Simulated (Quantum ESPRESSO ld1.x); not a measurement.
Values are calculated unless marked as measured or tabulated.
All-electron atom: Zn4+ in [Ar] 3d8. Code: ld1.x of Quantum ESPRESSO 7.5. Model: scalar-relativistic Kohn-Sham, PBEsol, spin-unpolarised, spherical densities, point nucleus.

Normalised radial functions P(r) = r R(r), r in bohr:

r             1s       3p      3d
0.002178  0.7079   0.0017  0.0000
0.002476  0.7949   0.0021  0.0000
0.002836  0.8979   0.0028  0.0000
0.003224  1.0056   0.0035  0.0000
0.003693  1.1323   0.0045  0.0000
0.004198  1.2637   0.0057  0.0000
0.004809  1.4168   0.0074  0.0000
0.005466  1.5740   0.0093  0.0001
0.006262  1.7550   0.0120  0.0001
0.007118  1.9381   0.0152  0.0001
0.008154  2.1455   0.0194  0.0002
0.009268  2.3513   0.0245  0.0003
0.01062   2.5787   0.0313  0.0004
0.01207   2.7978   0.0394  0.0005
0.01383   3.0314   0.0500  0.0008
0.01571   3.2465   0.0625  0.0012
0.018     3.4626   0.0789  0.0017
0.02046   3.6461   0.0978  0.0024
0.02344   3.8101   0.1222  0.0035
0.02664   3.9251   0.1499  0.0050
0.03028   3.9921   0.1827  0.0071
0.03469   3.9999   0.2236  0.0102
0.03943   3.9393   0.2682  0.0143
0.04518   3.7965   0.3218  0.0203
0.05134   3.5866   0.3777  0.0282
0.05882   3.2870   0.4414  0.0395
0.06686   2.9425   0.5031  0.0539
0.0766    2.5270   0.5671  0.0743
0.08706   2.1104   0.6211  0.0996
0.09974   1.6667   0.6652  0.1344
0.1134    1.2726   0.6870  0.1760
0.1299    0.9020   0.6803  0.2312
0.1476    0.6134   0.6377  0.2946
0.1691    0.3781   0.5462  0.3746
0.1922    0.2215   0.4121  0.4616
0.2202    0.1140   0.2183  0.5649
0.2503    0.0551  -0.0069  0.6692
0.2867    0.0225  -0.2787  0.7826
0.3259    0.0085  -0.5465  0.8857
0.3734    0.0026  -0.8185  0.9835
0.4244    0.0007  -1.0372  1.0568
0.4823    0.0002  -1.1971  1.1045
0.5526    0.0000  -1.2849  1.1214
0.628     0.0000  -1.2842  1.1032
0.7195    0.0000  -1.2012  1.0485
0.8178    0.0000  -1.0618  0.9678
0.9369    0.0000  -0.8730  0.8579
1.065     0.0000  -0.6816  0.7390
1.22      0.0000  -0.4878  0.6049
1.387     0.0000  -0.3307  0.4795
1.589     0.0000  -0.2007  0.3554
1.805     0.0000  -0.1146  0.2534
2.068     0.0000  -0.0567  0.1652
2.351     0.0000  -0.0260  0.1024
2.693     0.0000  -0.0099  0.0560
3.061     0.0000  -0.0034  0.0287
3.507     0.0000  -0.0009  0.0124
3.986     0.0000  -0.0002  0.0049
4.567     0.0000  0.0000  0.0016
5.19      0.0000  0.0000  0.0004
5.947     0.0000  0.0000  0.0001
6.759     0.0000  0.0000  0.0000

1s: eigenvalue -9584.7 eV, 0 radial nodes, <r> = 0.0503 bohr, 90 % of the charge inside 0.0899 bohr. 3p: eigenvalue -148.31 eV, 1 radial node at r = 0.249 bohr, <r> = 0.697 bohr, 90 % of the charge inside 1.07 bohr. 3d: eigenvalue -73.312 eV, 0 radial nodes, <r> = 0.773 bohr, 90 % of the charge inside 1.29 bohr.

The run behind this needed 0.62 s (wall time) on one thread of Intel Xeon at 2.6 GHz. The host was shared with other jobs, which can slow a run.
